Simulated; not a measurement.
`COB(N)OC` and `COB(N)O` differ in one atom or group.

PBE0-D4/def2-TZVP geometries, multiplicity 1. Each molecule was computed in one conformer, which needn't be the lowest.

```json
{"property": "HOMO–LUMO gap (PBE/def2-TZVPP) / eV", "`COB(N)OC`": "5.97"}
{"property": "zero-point energy (PBE0-D4/def2-TZVP) / kJ/mol", "`COB(N)OC`": "307.4"}
{"property": "size of the dipole moment (PBE/def2-TZVPP) / D", "`COB(N)OC`": "1.61"}
{"property": "LUMO energy (B3LYP/def2-TZVPP) / eV", "`COB(N)OC`": "0.58"}
{"property": "HOMO energy (PBE0/def2-TZVPP) / eV", "`COB(N)OC`": "-7.32"}
{"property": "size of the dipole moment (B3LYP/def2-TZVPP) / D", "`COB(N)OC`": "1.66"}
```

(1) Give the same properties after the change, and the shifts. (Best estimate.)

Results:

(1) Computed: 
```json
{"property": "HOMO–LUMO gap (PBE/def2-TZVPP) / eV", "`COB(N)O`": "6.14", "shift": "0.17"}
{"property": "zero-point energy (PBE0-D4/def2-TZVP) / kJ/mol", "`COB(N)O`": "234.0", "shift": "-73.4"}
{"property": "size of the dipole moment (PBE/def2-TZVPP) / D", "`COB(N)O`": "1.76", "shift": "0.15"}
{"property": "LUMO energy (B3LYP/def2-TZVPP) / eV", "`COB(N)O`": "0.51", "shift": "-0.07"}
{"property": "HOMO energy (PBE0/def2-TZVPP) / eV", "`COB(N)O`": "-7.57", "shift": "-0.25"}
{"property": "size of the dipole moment (B3LYP/def2-TZVPP) / D", "`COB(N)O`": "1.87", "shift": "0.21"}
```

With PBE0 the HOMO falls by 0.25 eV and the LUMO falls by 0.07 eV, so the gap widens by about 0.18 eV. PBE moves the HOMO by -0.24 eV and ωB97M-V by -0.28 eV. The zero-point energy changes by -73.4 kJ/mol with -9 modes. Dipoles are sizes alone; their direction can turn.

B3LYP here is the variant with VWN-RPA as its local correlation; programs differ in this.

Positive LUMOs are unbound, so they and the gaps depend on the basis.

Wall-clock times of runs on species here (11 to 14 atoms): PBE0-D4/def2-TZVPP single point (2 runs), 2 s each; B97M-V/def2-TZVPP single point (2 runs), 6.5 to 7.5 s each; wB97M-V/def2-TZVPP single point (2 runs), 8 to 8.5 s each; PBE0-D4/def2-TZVP relaxation (2 runs), 19 to 76 s each; PBE0-D4/def2-TZVP vibrational analysis (2 runs), 1.9 to 2.2 min each. They ran on 4 to 8 threads of Arm Neoverse V1 (where recorded). Some hosts were shared, so the times are rough. The program was a development build.
